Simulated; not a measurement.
The numbers below are computed, except where a source is named.
Fractional charge and spin in the 6p shell of polonium: the spin-up occupation runs from 0 to 1 and the spin-down occupation from 0 to 1; the fullest corner is Po2+, [Hg] 6p(up 1, down 1). Level of theory: scalar-relativistic Kohn-Sham, PBE, spin-polarised, spherical densities, finite nucleus; Fermi nuclear charge, rms radius of each element as measured or else 0.836 A^(1/3) + 0.57 fm (a radial shooting solver on a logarithmic mesh with Libxc functionals). Energy (eV) above the fullest corner. The planes named below are the two flat planes that join the four corners, with an edge along up + down = one added electron.

down \ up,0,0.5,1
0,60.115,41.583,25.277
0.5,41.583,25.512,11.598
1,25.277,11.598,0.000

Corners above the fullest one (they belong to Po3+ and the next ion): (up 1, down 0) 25.277 eV, (up 0, down 1) 25.277 eV, (up 0, down 0) 60.115 eV. With half an added electron in each spin the energy lies 0.235 eV from the planes, and with half an added electron in spin up alone -1.113 eV. The planes are only a guide here: the flat-plane condition holds for ground states with one frontier orbital, while this shell is degenerate and averaged over m.

Cost: 6 timed runs behind this needed 0.27 to 0.29 s of wall time each (median 0.28 s), on one thread of Arm Neoverse V2. The hosts were shared, so the times are rough.
